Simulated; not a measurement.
Gas-phase electronic energies from the program, PBE0-D4/def2-TZVP geometries. CCSD(T)/CBS is the MP2 limit (def2-TZVPP, def2-QZVPP) plus CCSD(T) − MP2 in def2-TZVPP, frozen cores. This one scheme is used for every species. Functionals use def2-TZVPP. For Ge outer-core shells are correlated without core-valence functions, which leaves a few kJ/mol of doubt a bond. Scalar relativity is left out up to krypton.

Reaction (ligand exchange at a Ge–C bond): `C=[C](Cl)[GeH3]` + `[SiH3]N[SiH3]` → `[SiH3][N]([SiH3])[GeH3]` + `C=CCl`

```csv
level,ΔE (kJ/mol)
PBE0,-18.7
HF/CBS(def2),-27.7
```

**Question.** What does CCSD(T)/CBS give? (Best estimate.)

**Answer.** The calculation gave: -23.7 kJ/mol. The listed levels differ from it by 5.0, -4.0 kJ/mol.

Largest T1 diagnostic among the species: 0.012.

At CCSD(T), def2-SVP lies −4.5 kJ/mol from the extrapolated value and def2-TZVPP −2.0 kJ/mol. The D4 term adds −5.8 kJ/mol with B3LYP and −3.3 kJ/mol with PBE0; it sums over pairs of atoms, weighted by their polarisabilities, and B3LYP, whose exchange is more repulsive, gets the larger term. Leaving LDA and LC-ωPBE aside and taking each functional with its dispersion term where it has one, the values, not all of them listed here, spread over 8.6 kJ/mol, from BHLYP-D4 to PBE-D4.

CCSD(T)/CBS has its own doubt, a few kJ/mol and more with outer-core shells, so smaller differences from it don't rank the levels.

B3LYP here is the variant with VWN-RPA as its local correlation; programs differ in this.

Wall-clock times of runs on species here (6 to 13 atoms): PBE-D4/def2-TZVPP single point (4 runs), 0.55 to 3.6 s each; PBE0-D4/def2-TZVP vibrational analysis (4 runs), 15 s to 4 min each. They ran on 2 to 4 threads of various Arm Neoverse and Intel Xeon processors (where recorded). Some hosts were shared, and the program was a development build.
